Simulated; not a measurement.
`CO[SiH](F)SC` + NH₃ → `CO[SiH](N)F` + CH₃SH  (ligand exchange at the Si–S bond)

Gas-phase electronic energies from the program, PBE0-D4/def2-TZVP geometries. CCSD(T)/CBS adds triple-zeta CCSD(T) − MP2 to the extrapolated MP2 energy (def2 sets, frozen cores). This one scheme is used for every species. Functionals use def2-TZVPP. B3LYP here is the variant with VWN-RPA as its local correlation; programs differ in this. One conformer a species, not always the lowest.

`CO[SiH](F)SC`:

Z-matrix (Å, degrees):
```
C
O 1 1.414
H 1 1.093 2 110.4
H 1 1.094 2 111.6 3 121.3
H 1 1.090 2 108.0 3 -119.0
Si 2 1.617 1 127.4 3 -79.3
S 6 2.113 2 109.4 1 -54.4
F 6 1.600 2 111.6 1 64.8
H 6 1.474 2 107.4 1 -179.1
C 7 1.820 6 99.1 2 168.7
H 10 1.089 7 106.5 6 179.6
H 10 1.088 7 110.8 6 -61.6
H 10 1.090 7 111.2 6 61.3
```

NH₃:

Cartesian coordinates in Å:
```
N -0.216 -0.102 0.150
H -0.301 0.896 -0.003
H 0.669 -0.257 0.615
H -0.153 -0.537 -0.762
```

`CO[SiH](N)F`:

```xyz
11

C     1.212   -0.319    1.441
O     0.555   -0.567    0.217
Si   -0.396    0.496   -0.562
N    -1.261   -0.384   -1.710
F    -1.298    1.213    0.553
H     0.523    0.075    2.194
H     2.035    0.392    1.310
H     1.625   -1.262    1.801
H     0.328    1.603   -1.221
H    -1.700    0.055   -2.500
H    -1.622   -1.304   -1.524
```

CH₃SH:

Cartesian coordinates in Å:
```
C -0.089 0.017 -0.483
S 0.866 -0.391 0.995
H -1.052 -0.491 -0.489
H 0.497 -0.339 -1.330
H -0.228 1.092 -0.585
H 0.005 0.112 1.893
```

```csv
level,ΔE (kJ/mol),difference from CCSD(T)/CBS
PBE-D4,4.4,9.5
r2SCAN-D4,-3.2,1.9
PBE0-D4,-0.4,4.7
B3LYP-D4,-5.5,-0.4
ωB97X-V,-7.2,-2.1
ωB97M-V,-7.7,-2.6
B2PLYP,-10.8,-5.7
PBE,-0.7,4.4
r2SCAN,-4.6,0.5
PBE0,-5.1,0.0
B3LYP,-13.7,-8.6
HF/def2-TZVPP,-24.6,-19.5
MP2/def2-TZVPP,-4.8,0.3
SCS-MP2/def2-TZVPP,-9.5,-4.4
CCSD/def2-TZVPP,-12.3,-7.2
CCSD(T)/def2-TZVPP,-8.2,-3.1
HF/def2-QZVPP,-25.5,-20.4
MP2/def2-QZVPP,-3.4,1.7
SCS-MP2/def2-QZVPP,-8.1,-3.0
HF/CBS(def2),-25.7,-20.6
MP2/CBS(def2),-1.7,3.4
CCSD/CBS(def2),-9.2,-4.1
CCSD(T)/CBS,-5.1,0
```

Largest T1 diagnostic among the species: 0.011.

In def2-TZVPP, CCSD(T) changes the Hartree–Fock value by +16.4 kJ/mol (the triples alone add +4.1 kJ/mol) and MP2 changes it by +19.8 kJ/mol. From PBE to PBE0 (25 % exact exchange), in def2-TZVPP and without D4, ΔE moves by −4.4 kJ/mol. The D4 term adds +8.2 kJ/mol with B3LYP and +4.7 kJ/mol with PBE0; it sums over pairs of atoms, weighted by their polarisabilities, and B3LYP, whose exchange is more repulsive, gets the larger term.

CCSD(T)/CBS has its own doubt, a few kJ/mol and more with outer-core shells, so smaller differences from it don't rank the levels.

Wall times of runs on species here (4 to 13 atoms): PBE0-D4/def2-TZVPP single point (4 runs), 0.35 to 3.3 s each on 2 to 4 threads, plus one NVIDIA H100 GPU for one of the runs; r2SCAN-D4/def2-TZVPP single point (4 runs), 0.65 to 3.4 s each on 2 to 4 threads, plus one NVIDIA H100 GPU for one of the runs; CCSD(T)/def2-TZVPP single point (4 runs), 1.4 to 45 s each on 2 to 4 threads, plus one NVIDIA H100 GPU for one of the runs; PBE0-D4/def2-TZVP relaxation (4 runs), 2.4 to 32 s each on 2 to 4 threads, plus one NVIDIA H100 GPU for one of the runs. They ran on AMD EPYC 7R13 or Intel Xeon 6975P-C (where recorded). Some hosts and some GPUs were shared, and the program was a development build.
